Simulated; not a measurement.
Ga2(mu-Cl)2(H)4 (Cl2Ga2H4), SMILES [Cl][GaH2].[Cl][GaH2] (of the two monomers; the molecule is their bridged dimer), neutral, multiplicity 1.

Geometry: B3LYP-D3(BJ)/def2-SVP. The isomer is the one that the SMILES or the coordinates give; other isomers of the formula were not compared.

Two levels are set side by side: PBE/def2-TZVPD and CAM-B3LYP/def2-TZVPD. Energy differences of separate SCF runs at the same geometry; the states with an electron removed or added have multiplicity 2 and 2. Differences are taken from unrounded values.

```json
[
 {"quantity": "vertical ionisation energy (eV)", "PBE": "9.71"},
 {"quantity": "vertical singlet–triplet gap (eV)", "PBE": "5.21"}
]
```

Problem. These are the PBE values. What does CAM-B3LYP give? (The exact figures need the calculation; the answer reports its results.)

Solution. 
```json
[
 {"quantity": "vertical ionisation energy (eV)", "CAM-B3LYP": "10.67", "PBE minus CAM-B3LYP": "-0.96"},
 {"quantity": "vertical singlet–triplet gap (eV)", "CAM-B3LYP": "6.49", "PBE minus CAM-B3LYP": "-1.28"}
]
```
